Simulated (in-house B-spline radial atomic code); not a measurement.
# The bohrium ion Bh³⁺: [Xe] 4f14 (5d3/2)3 (5d5/2)6 5f14 6s2 6p6 6d4 7s1 (with a hole in an inner shell)

Method: Dirac-Kohn-Sham LDA VWN5, spherical fractional occupations, Fermi nucleus of rms radius 5.97332 fm. Calculated with an all-electron radial atomic-structure program (B-spline basis).

Effective charges: Z_r = [3n² - l(l+1)]/(2<r>) from the radius, Z_e = n√(-2ε) from the energy, and Slater's rules. Values are occupation-weighted means over j. An effective charge above Z reflects the relativistic contraction of the inner shells.

| shell | electrons | ε (eV) | <r> (bohr) | Z_r | Z_e | Slater |
| --- | --- | --- | --- | --- | --- | --- |
| 1s | 2 | -169170 | 0.01071 | 140.09 | 111.51 | 106.70 |
| 2s | 2 | -33657 | 0.04397 | 136.46 | 99.47 | 102.85 |
| 2p | 6 | -27138 | 0.04289 | 116.57 | 89.32 | 102.85 |
| 3s | 2 | -8924.6 | 0.1158 | 116.60 | 76.83 | 95.75 |
| 3p | 6 | -7138.9 | 0.1223 | 102.19 | 68.72 | 95.75 |
| 3d | 10 | -5545.2 | 0.1146 | 91.64 | 60.56 | 85.85 |
| 4s | 2 | -2505.5 | 0.2488 | 96.46 | 54.28 | 79.25 |
| 4p | 6 | -1915.7 | 0.2723 | 84.47 | 47.46 | 79.25 |
| 4d | 10 | -1332.7 | 0.2849 | 73.71 | 39.59 | 67.85 |
| 4f | 14 | -832.31 | 0.2726 | 66.04 | 31.29 | 56.45 |
| 5s | 2 | -645.62 | 0.4964 | 75.55 | 34.44 | 49.35 |
| 5p | 6 | -447.73 | 0.5623 | 64.91 | 28.68 | 49.35 |
| 5d | 9 | -242.98 | 0.6487 | 53.18 | 21.13 | 36.20 |
| 6s | 2 | -133.13 | 1.041 | 51.87 | 18.77 | 18.20 |
| 6p | 6 | -81.558 | 1.278 | 41.47 | 14.69 | 18.20 |
| 5f | 14 | -74.198 | 0.8127 | 38.76 | 11.68 | 25.45 |
| 6d | 4 | -34.315 | 1.821 | 28.01 | 9.53 | 6.95 |
| 7s | 1 | -33.318 | 2.402 | 30.59 | 10.95 | 5.80 |

The least bound orbital is 7s1/2 at -33.32 eV, and it is also the most diffuse (<r> = 2.402 bohr). The part-filled 5d shell lies below the filled 5f shell in orbital energy.

For the 1s electron the small component carries 18.3 % of the norm, the zero-frequency Breit interaction raises the level by 882.8 eV, self-energy by 672.1 eV, and vacuum polarisation lowers it by 215.6 eV.

Time and hardware: the calculation behind this needed 1.6 s of wall time on one thread (processor not recorded).
